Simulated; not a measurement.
Results of a calculation; reference values are marked as such.
Orbital eigenvalues (eV) of neutral neptunium, [Rn] 5f4 6d1 7s2, at several levels of relativity; Dirac values are averaged over j with weights 2j + 1. Spin-unpolarised spherical Kohn-Sham, BLYP, point nucleus unless stated (finite: rms radius 5.7436 fm), a radial shooting solver on a logarithmic mesh with Libxc functionals. A level marked "c x" has the speed of light scaled by that factor and shares open shells by 2j + 1; other Dirac levels either fill j = l - 1/2 first or share by 2j + 1.

[
 {"shell": "4s", "non-rel.": "-1143.8", "scalar-rel.": "-1455.7", "Dirac, 2j+1 shares": "-1449.5", "Dirac, 2j+1 shares, finite nucleus": "-1447.3", "change of magnitude, last against first (%)": "+26.54"},
 {"shell": "4p", "non-rel.": "-1013.5", "scalar-rel.": "-1106.0", "Dirac, 2j+1 shares": "-1123.7", "Dirac, 2j+1 shares, finite nucleus": "-1123.7", "change of magnitude, last against first (%)": "+10.87"},
 {"shell": "4d", "non-rel.": "-770.53", "scalar-rel.": "-760.67", "Dirac, 2j+1 shares": "-757.64", "Dirac, 2j+1 shares, finite nucleus": "-757.75", "change of magnitude, last against first (%)": "-1.66"},
 {"shell": "4f", "non-rel.": "-433.60", "scalar-rel.": "-396.53", "Dirac, 2j+1 shares": "-394.42", "Dirac, 2j+1 shares, finite nucleus": "-394.51", "change of magnitude, last against first (%)": "-9.02"},
 {"shell": "5s", "non-rel.": "-249.68", "scalar-rel.": "-325.81", "Dirac, 2j+1 shares": "-324.22", "Dirac, 2j+1 shares, finite nucleus": "-323.66", "change of magnitude, last against first (%)": "+29.63"},
 {"shell": "5p", "non-rel.": "-199.00", "scalar-rel.": "-217.08", "Dirac, 2j+1 shares": "-221.43", "Dirac, 2j+1 shares, finite nucleus": "-221.45", "change of magnitude, last against first (%)": "+11.28"},
 {"shell": "5d", "non-rel.": "-110.35", "scalar-rel.": "-104.37", "Dirac, 2j+1 shares": "-103.81", "Dirac, 2j+1 shares, finite nucleus": "-103.85", "change of magnitude, last against first (%)": "-5.89"},
 {"shell": "6s", "non-rel.": "-36.652", "scalar-rel.": "-49.762", "Dirac, 2j+1 shares": "-49.488", "Dirac, 2j+1 shares, finite nucleus": "-49.382", "change of magnitude, last against first (%)": "+34.73"},
 {"shell": "6p", "non-rel.": "-22.561", "scalar-rel.": "-23.769", "Dirac, 2j+1 shares": "-24.621", "Dirac, 2j+1 shares, finite nucleus": "-24.631", "change of magnitude, last against first (%)": "+9.18"},
 {"shell": "5f", "non-rel.": "-10.849", "scalar-rel.": "-4.0292", "Dirac, 2j+1 shares": "-3.8991", "Dirac, 2j+1 shares, finite nucleus": "-3.9162", "change of magnitude, last against first (%)": "-63.90"},
 {"shell": "6d", "non-rel.": "-3.5690", "scalar-rel.": "-2.1078", "Dirac, 2j+1 shares": "-2.1276", "Dirac, 2j+1 shares, finite nucleus": "-2.1345", "change of magnitude, last against first (%)": "-40.19"},
 {"shell": "7s", "non-rel.": "-3.3088", "scalar-rel.": "-4.1738", "Dirac, 2j+1 shares": "-4.1787", "Dirac, 2j+1 shares, finite nucleus": "-4.1712", "change of magnitude, last against first (%)": "+26.06"}
]

Run times: 4 timed runs behind this took 0.18 to 0.32 s of wall time each, on one thread (processor not recorded).
